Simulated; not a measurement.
Co+, 26 electrons, occupied as [Ne] 3s1 3p6 3d8 4d1 (not the ground configuration).

All-electron calculation, non-relativistic Kohn-Sham, PBE, spin-polarised, spherical densities, point nucleus; open shells are filled with parallel spins first. Program: a radial shooting solver on a logarithmic mesh with Libxc functionals.

Energy parts (eV):
total: -37508.424
kinetic: 37480.647
electron-nucleus: -89048.283
Hartree: 15648.786
exchange-correlation: -1589.573

Orbitals (lengths in bohr, moments of r in powers of bohr; r(max) is where P^2 peaks; r(90%) holds 90 % of the orbital's charge):
orbital,occ.,eigenvalue (eV),<r^4>,r(max),r(90%)
1s up,1,-7534.643,0.00004804,0.03749,0.101
1s down,1,-7534.056,0.00004804,0.03750,0.101
2s up,1,-898.5854,0.01084,0.2160,0.400
2s down,1,-896.9305,0.01079,0.2159,0.400
2p up,3,-782.3853,0.007979,0.1731,0.370
2p down,3,-781.0082,0.007932,0.1731,0.369
3s up,1,-116.2063,0.7991,0.6757,1.17
3s down,0,-112.2064,0.8226,0.6771,1.18
3p up,3,-81.3340,1.069,0.6804,1.25
3p down,3,-77.5038,1.119,0.6825,1.27
3d up,5,-24.0451,3.992,0.6612,1.69
3d down,3,-20.8014,5.072,0.6687,1.79
4d up,1,-4.4570,1695,4.788,7.97

The highest occupied level is 4d up at -4.457 eV. The configuration is held as typed, so some empty levels lie below it. Virial ratio -V/T = 2.00074.

Cost: the run behind this took 0.2 s on one thread (processor not recorded).
